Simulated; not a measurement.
Values are calculated unless marked as measured or tabulated.
Species: Cf. Configuration: [Rn] 5f10 7s2 (the NIST ground configuration). Code: a radial shooting solver on a logarithmic mesh with Libxc functionals. Model: scalar-relativistic Kohn-Sham, PBE, spin-polarised, spherical densities, finite nucleus; open shells are filled with parallel spins first (spin-orbit coupling, left out, can overturn this in heavy ions); Fermi nuclear charge, rms radius 5.84 fm (estimated from 0.836 A^(1/3) + 0.57 fm).

X-ray form factor f0, the Fourier transform of the density (f0(0) = 98):

| sin(theta)/lambda (1/angstrom) | f0 (electrons) |
|---|---|
| 0.05 | 96.435 |
| 0.1 | 92.705 |
| 0.15 | 88.165 |
| 0.2 | 83.389 |
| 0.25 | 78.604 |
| 0.3 | 73.997 |
| 0.4 | 65.787 |
| 0.5 | 59.044 |
| 0.6 | 53.486 |
| 0.8 | 44.785 |
| 1 | 38.267 |
| 1.25 | 32.023 |
| 1.5 | 26.998 |
| 2 | 19.534 |

Run time: the run behind this took 0.39 s on one thread (processor not recorded).
